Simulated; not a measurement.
Consider the redistribution: `[NH2][AlH][CH2][SiH3]` + `C=C[Si](N)(O)[SiH3]` → `C=[CH][AlH][CH2][SiH3]` + `N[Si](N)(O)[SiH3]`.

Computed with an electronic-structure code on PBE0-D4/def2-TZVP structures; ΔE is electronic, products minus reactants. CCSD(T)/CBS adds triple-zeta CCSD(T) − MP2 to the extrapolated MP2 energy (def2 sets, frozen cores). DFT in def2-TZVPP. Each species was taken in one conformer, which may not be the lowest.

```json
{"level": "PBE0", "ΔE (kJ/mol)": "28.5"}
{"level": "SCS-MP2/def2-QZVPP", "ΔE (kJ/mol)": "29.6"}
```

(1) What does CCSD(T)/CBS give? (Estimate.)

Largest T1 diagnostic among the species: 0.012.

Results:

(1) The calculation gave: +28.9 kJ/mol. The listed levels differ from it by -0.4, 0.7 kJ/mol.

In def2-TZVPP, CCSD(T) changes the Hartree–Fock value by +4.8 kJ/mol (the triples alone add +0.5 kJ/mol) and MP2 changes it by +5.9 kJ/mol.

CCSD(T)/CBS has its own doubt, a few kJ/mol and more with outer-core shells, so smaller differences from it don't rank the levels.

Wall-clock time of a run on species here: PBE0-D4/def2-TZVP vibrational analysis, 2.4 min. It ran on 4 threads of virtual AMD Turin. Shared host; development build.
